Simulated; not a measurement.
Reactions of CH₅BFNO, SMILES `CNB(O)F`.

Program: an electronic-structure code. Geometries: PBE0-D4/def2-TZVP. ΔE: electronic, gas phase. CCSD(T)/CBS adds triple-zeta CCSD(T) − MP2 to the extrapolated MP2 energy (def2 sets, frozen cores). This one scheme is used for every species, atoms too. For atomizations the MP2-based limit and the directly extrapolated one differ by several kJ/mol either way, and by 10 to 25 for some Ge, Se and Sn compounds, so smaller differences from it don't rank the levels. No spin–orbit coupling; open shells (•) take unrestricted orbitals. Spin–orbit coupling would lower the free atoms: a little for B, C, F, O. For Ge outer-core shells are correlated without core-valence functions, so the limit isn't a true one: a few kJ/mol of doubt a bond, and 10 to 20 or more in all where bonds break to atoms. Scalar relativity is left out up to krypton. One conformer a species, not always the lowest.

```
                                              reaction  HF/CBS(def2) (kJ/mol)  MP2/CBS(def2) (kJ/mol)
               `CNB(O)F` + `NCN` → `CC(N)N` + `NB(O)F`                    -44                     -56
                                 `CNB(O)F` → `COB(N)F`                      4                      15
             `CNB(O)F` → B• + C• + F• + 5 H• + N• + O•                   3031                    4244
              `CNB(O)F` → `[CH2]` (triplet) + `NB(O)F`                    256                     409
`CNB(O)F` + `[NH2][GeH3]` → `OB(F)[NH][GeH3]` + CH₃NH₂                    -14                     -12
             `CNB(O)F` + `OCCCS` → `CNB(F)S` + `OCCCO`                     96                      94
                         `CNB(O)F` + H₂ → `CNBF` + H₂O                     84                      86
                             `CNB(O)F` → `OBF` + `C=N`                    203                     230
                   `CNB(O)F` + H₂O → `OB(O)F` + CH₃NH₂                    -36                     -20
                     `CNB(O)F` + H₂S → `CNB(F)S` + H₂O                     74                      45
```

(1) Give the CCSD(T)/CBS values in the same order. (Best estimate.)

Largest T1 diagnostic: 0.014, for B•.

## Answers

(1) The program gave: -52, 13, 4142, 399, -12, 90, 84, 219, -22, 50 kJ/mol.

Wall-clock times of runs on species here (2 to 13 atoms): PBE0-D4/def2-TZVP relaxation (19 runs), 0.15 to 30 s each on 2 to 4 threads, plus one NVIDIA H100 GPU for one of the runs; PBE0-D4/def2-TZVP vibrational analysis (15 runs), 0.15 s to 3.5 min each on 2 to 4 threads. They ran on various AMD EPYC, Arm Neoverse and Intel Xeon processors (where recorded). Some hosts and some GPUs were shared, so the times are rough. The program was a development build.
